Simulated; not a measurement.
Two structures of C$_{4}$H$_{12}$S$_{2}$Zn$_{2}$, singlet, reached by relaxing down either side of one saddle point (PBE0-D4/def2-TZVP). Energies are electronic, without zero-point energy. Basis: def2-TZVPP and def2-QZVPP; cores frozen in the correlated methods. The 3s and 3p shells of Cu and Zn are frozen; filled d shells are correlated. Extrapolation: Hartree–Fock as exp(−7.88 √X), correlation as X^−2.97. First:

```
atom    x (Å)    y (Å)    z (Å)
 Zn1  -0.8838   0.7402   0.5421
  C2  -1.0365   1.6767  -1.1857
  C3  -0.3508   0.9746  -2.3561
  C4  -1.0805  -0.3760   2.1531
  C5   0.0073  -1.4206   2.3895
  H6   2.2493   1.7727  -0.3044
  S7   2.0400   1.0514   0.8114
 Zn8   1.8691  -0.8285  -0.2818
  S9   1.6955  -2.6771  -1.3865
 H10  -0.6281   2.6869  -1.0688
 H11  -2.0987   1.8105  -1.4177
 H12   0.7294   0.8604  -2.1936
 H13  -0.7562  -0.0276  -2.5274
 H14  -0.4543   1.5230  -3.2993
 H15  -1.1411   0.2925   3.0196
 H16  -2.0563  -0.8710   2.0938
 H17   0.9889  -0.9575   2.5428
 H18  -0.1806  -2.0306   3.2805
 H19   0.0946  -2.1238   1.5522
 H20   0.9931  -2.0763  -2.3640
```

Second:

```
20
angstrom
Zn 0.9635 -0.0160 1.2330
C -0.4931 2.0003 -1.2140
C -0.5589 0.7335 -2.0473
C -0.8040 -0.1649 2.0390
C -0.9362 -1.2005 3.1522
H 0.5010 2.1442 -0.7811
S 2.9518 0.1786 0.3768
Zn 2.4906 -0.8853 -1.4302
S 2.0528 -1.9674 -3.2568
H -0.7107 2.8824 -1.8203
H -1.2174 1.9786 -0.3959
H 0.1801 0.7427 -2.8530
H -0.3837 -0.1637 -1.4434
H -1.5396 0.6056 -2.5108
H -1.0738 0.8305 2.4072
H -1.5064 -0.3840 1.2276
H -0.2674 -0.9883 3.9901
H -1.9546 -1.2297 3.5542
H -0.7011 -2.2091 2.8028
H 3.0072 -2.8874 -3.0305
```

Question: Which bonds change from the first to the second?

Answer: C₄H₁₀Zn ([CH3][CH2][Zn][CH2][CH3]) + ZnH₂S₂ ([SH][Zn][SH]) → C₂H₆S₂Zn₂ ([CH3][CH2][Zn][S][Zn][SH]) + C₂H₆ (CC); bonds formed: Zn1–S7, C2–H6; bonds broken: Zn1–C2, H6–S7.

Question: Give the saddle point's structure and its height above each. (Judge from chemistry; the value comes from the calculation.)

Answer: The calculation gives: 79.7 kJ/mol above the first and 221.3 kJ/mol above the second (CCSD(T) at an estimated basis limit (MP2 extrapolated from triple and quadruple zeta, plus CCSD(T) − MP2 in triple zeta)).
```json
{"atom": "Zn1", "x (Å)": "-0.3300", "y (Å)": "0.6575", "z (Å)": "0.6495"}
{"atom": "C2", "x (Å)": "-0.4480", "y (Å)": "1.9220", "z (Å)": "-1.0500"}
{"atom": "C3", "x (Å)": "-0.6413", "y (Å)": "1.0807", "z (Å)": "-2.3040"}
{"atom": "C4", "x (Å)": "-1.2036", "y (Å)": "-0.4458", "z (Å)": "2.0096"}
{"atom": "C5", "x (Å)": "-0.2302", "y (Å)": "-1.2579", "z (Å)": "2.8556"}
{"atom": "H6", "x (Å)": "0.9028", "y (Å)": "1.4500", "z (Å)": "-0.4332"}
{"atom": "S7", "x (Å)": "2.1827", "y (Å)": "0.7884", "z (Å)": "0.2659"}
{"atom": "Zn8", "x (Å)": "2.3552", "y (Å)": "-0.8430", "z (Å)": "-1.1196"}
{"atom": "S9", "x (Å)": "2.5437", "y (Å)": "-2.4581", "z (Å)": "-2.5510"}
{"atom": "H10", "x (Å)": "0.1777", "y (Å)": "2.7968", "z (Å)": "-1.2578"}
{"atom": "H11", "x (Å)": "-1.3998", "y (Å)": "2.3519", "z (Å)": "-0.7107"}
{"atom": "H12", "x (Å)": "0.2920", "y (Å)": "0.5927", "z (Å)": "-2.6101"}
{"atom": "H13", "x (Å)": "-1.3785", "y (Å)": "0.2863", "z (Å)": "-2.1566"}
{"atom": "H14", "x (Å)": "-0.9755", "y (Å)": "1.6747", "z (Å)": "-3.1599"}
{"atom": "H15", "x (Å)": "-1.8053", "y (Å)": "0.2154", "z (Å)": "2.6417"}
{"atom": "H16", "x (Å)": "-1.9178", "y (Å)": "-1.1031", "z (Å)": "1.5025"}
{"atom": "H17", "x (Å)": "0.4762", "y (Å)": "-0.6167", "z (Å)": "3.3881"}
{"atom": "H18", "x (Å)": "-0.7512", "y (Å)": "-1.8629", "z (Å)": "3.6062"}
{"atom": "H19", "x (Å)": "0.3683", "y (Å)": "-1.9421", "z (Å)": "2.2480"}
{"atom": "H20", "x (Å)": "1.7828", "y (Å)": "-3.2869", "z (Å)": "-1.8146"}
```

The T1 diagnostic stays at or below 0.014.

Exchanges of this kind with a chalcogen hydride build sulfide and selenide films. Here a small cluster stands in for the surface site.

Labels in which every atom is bracketed show which atoms are joined, not bond orders.

For scale, one of the runs: CCSD(T)/def2-TZVPP, 504 basis functions, launched by `dft run in.yaml --threads 4 --pin off --events-out ev --progress --plain --max-ram 66560MiB --backend cuda --devices 0, --max-vram 37GiB`. Hardware: 4 CPU threads of an AMD EPYC 7R13 and a share of one NVIDIA H100, shared host. Wall time 2.1 min; peak host memory 2.5 GiB.
